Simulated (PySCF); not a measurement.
Match each property card to its molecule.

Structures:
1. `C[C@H]1C[C@]2(C[C@@H]2[O][GeH3])C1`
2. `C(P(CP)C)C(C)=O`
3. `CCC1=NN(CC)N=C1`
4. `NCC#N`

Card P (geometry PBE0-D3(BJ)/def2-SVP):
- Rotational constants A, B, C: 32.659, 4.769, 4.323 GHz
- Static isotropic polarisability (CAM-B3LYP/def2-SVPD): 37.5 au
- HOMO energy (CAM-B3LYP/def2-SVPD): -9.38 eV
- Largest of the computed one-bond spin–spin couplings (means over like bonds) (B3LYP/pcJ-1): 13C–1H +142.6 (×2), 13C–13C +72.3, 15N–1H -67.9 (×2), 15N–13C -18.4, 15N–13C -6.1 Hz
- Lowest singlet excitation (TDDFT CAM-B3LYP/def2-SVPD): 6.47 eV (192 nm, f = 0.010)
- Vertical ionisation energy (ΔSCF CAM-B3LYP/def2-SVPD): 10.59 eV

Card Q (geometry PBE0-D3(BJ)/def2-SVP):
* Rotational constants A, B, C: 3.516, 0.975, 0.871 GHz
* Static isotropic polarisability (CAM-B3LYP/def2-SVPD): 92.1 au
* Core binding energies (ΔSCF SCAN, pcX-2 on the ionised atom, pcseg-1 elsewhere, spin-free X2C): C1s 290.6, C1s 290.7, C1s 290.9, C1s 290.9, C1s 290.9, C1s 292.0, N1s 405.1, N1s 405.3, N1s 407.3 eV
* Lowest triplet excitation (Tamm–Dancoff) (TDA CAM-B3LYP/def2-SVPD): 4.72 eV
* 13C chemical shifts (computed TMS as zero) by class (GIAO PBE0/pcSseg-1): 154.1 (1 C), 136.8 (1 C), 50.9 (1 C), 22.3 (1 C), 19.4 (1 C), 18.1 (1 C) ppm

Card R (geometry PBE0-D3(BJ)/def2-SVP):
- Rotational constants A, B, C: 2.696, 0.502, 0.462 GHz
- Static isotropic polarisability (B3LYP/def2-SVPD): 115.6 au
- Core binding energies (ΔSCF SCAN, pcX-2 on the ionised atom, pcseg-1 elsewhere, spin-free X2C): C1s 289.9, C1s 290.1, C1s 290.1, C1s 290.1, C1s 290.2, C1s 290.2, C1s 291.6, O1s 537.4 eV
- Point group: C1
- Dipole moment (B3LYP/def2-SVPD): 0.98 D
- Lowest singlet excitation (TDDFT B3LYP/def2-SVPD): 5.87 eV (211 nm, f = 0.011)

Card S (geometry PBE0-D3(BJ)/def2-SVP):
* Rotational constants A, B, C: 1.495, 1.149, 0.718 GHz
* Static isotropic polarisability (B3LYP/def2-SVPD): 119.1 au
* 13C chemical shifts (computed TMS as zero) by class (GIAO KT2/pcSseg-1): 195.5 (1 C), 48.1 (1 C), 31.2 (1 C), 21.8 (1 C), 18.3 (1 C) ppm
* Dipole moment (B3LYP/def2-SVPD): 3.58 D
* Lowest singlet excitation (TDDFT B3LYP/def2-SVPD): 4.46 eV (278 nm, f = 0.001)
* Lowest triplet excitation (Tamm–Dancoff) (TDA B3LYP/def2-SVPD): 3.93 eV
* Strongest line among the 10 lowest singlet transitions (TDDFT B3LYP/def2-SVPD): S7 at 6.21 eV (200 nm, f = 0.077)

Each SMILES stands for a single optimised conformer of the isolated species, non-relativistic unless stated; the electronic structure was computed with PySCF and density fitting. NMR classes are plain means over equivalent atoms (diastereotopic ones count apart unless rotation or inversion swaps them), as if these changed places fast.

Problem. Which card belongs to which structure?

Solution. P = 4, Q = 3, R = 1, S = 2. What ties each card to its structure:
- 1 (card R), C7H14GeO, monoisotopic mass 188.0 u, 9 heavy atoms: core lines of C and O; an asymmetric top with C = 0.462 GHz, the lowest such constant on the cards; polarisability 115.6 au for 96 electrons; dipole 0.98 D.
- 2 (card S), C5H12OP2, monoisotopic mass 150.0 u, 8 heavy atoms: 5 C in 5 classes; the least shielded carbon (195.5 ppm) is a ketone carbonyl carbon; an asymmetric top with C = 0.718 GHz; polarisability 119.1 au for 80 electrons; dipole 3.58 D.
- 3 (card Q), C6H11N3, monoisotopic mass 125.1 u, 9 heavy atoms: 6 C in 6 classes; core lines of C and N; the least shielded carbon (154.1 ppm) is a substituted aromatic carbon; an asymmetric top with C = 0.871 GHz; polarisability 92.1 au for 68 electrons.
- 4 (card P), C2H4N2, monoisotopic mass 56.0 u, 4 heavy atoms: an asymmetric top with C = 4.323 GHz, the highest such constant on the cards; polarisability 37.5 au for 30 electrons.

Time and hardware: 13 timed runs behind this (inputs of 8 to 23 atoms) took 7.7 s to 22 min of wall time each (median 1.8 min), on one thread of various AMD EPYC and Arm Neoverse processors (where recorded). For example: B3LYP/pcJ-1 indirect spin-spin coupling (8 atoms), 7.7 s; PBE0/pcSseg-1 NMR shielding (20 atoms), 44 s; KT2/pcSseg-1 NMR shielding (20 atoms), 58 s; PBE0-D3(BJ)/def2-SVP geometry optimisation (4 runs, 8 to 23 atoms), 7.7 s to 22 min each; TDDFT CAM-B3LYP/def2-SVPD (2 runs, 8 to 20 atoms), 11 s to 5.8 min each; TDDFT B3LYP/def2-SVPD (2 runs, 20 to 23 atoms), 7.2 to 13 min each. This isn't a like-for-like benchmark. Some hosts were shared with other jobs, which can slow a run.
